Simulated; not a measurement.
A geometry optimisation was started from the structure below. Al(OSiH3)2 (intended: SMILES [SiH3][O][Al][O][SiH3]), all coordinates scaled by 0.88.

```xyz
11

Al    -0.0528    -0.4627     0.0164
O     -1.2327    -0.0400     0.8077
Si    -2.4026     0.3758     1.5430
H     -2.4366    -0.3351     2.6160
H     -3.4053     0.1438     0.7748
H     -2.2590     1.6301     1.7944
O      1.2154    -0.3728    -0.7556
Si     2.4145    -0.2558    -1.5495
H      2.2292    -0.9752    -2.5990
H      3.3773    -0.7010    -0.8208
H      2.5528     0.9929    -1.8273
```
Charge 0, spin multiplicity 2.

Level of theory: PBE0/def2-TZVP, unrestricted.

After 22 energy evaluations the energy has fallen by 695.2 kJ/mol and the intended bonds are there. The end point (C1): probably a shallow saddle point (16i cm⁻¹; another run reaches a lower structure with the same bonds).

Final geometry:
Bonds (Å): Al1–O2 1.682, Al1–O7 1.682, O2–Si3 1.627, Si3–H4 1.488, Si3–H5 1.487, Si3–H6 1.487, O7–Si8 1.627, Si8–H9 1.487, Si8–H10 1.487, Si8–H11 1.486; angles (°): O2–Al1–O7 120.6, Al1–O2–Si3 171.9, O2–Si3–H4 110.3, O2–Si3–H5 110.0, O2–Si3–H6 110.0, H4–Si3–H5 108.8, H4–Si3–H6 108.8, H5–Si3–H6 108.9, Al1–O7–Si8 172.0, O7–Si8–H9 110.2, O7–Si8–H10 110.1, O7–Si8–H11 110.0, H9–Si8–H10 108.8, H9–Si8–H11 108.8, H10–Si8–H11 108.8.

At the end point <S²> = 0.75. Bonds are judged by distance (1.2 times the sum of covalent radii, 1.32 for bridging hydrogen, 1.5 where pieces are held stiffly; atoms across a flat four-ring of two O, N, S or halogen bridges, and doubly bridged s-block atoms, are not joined).
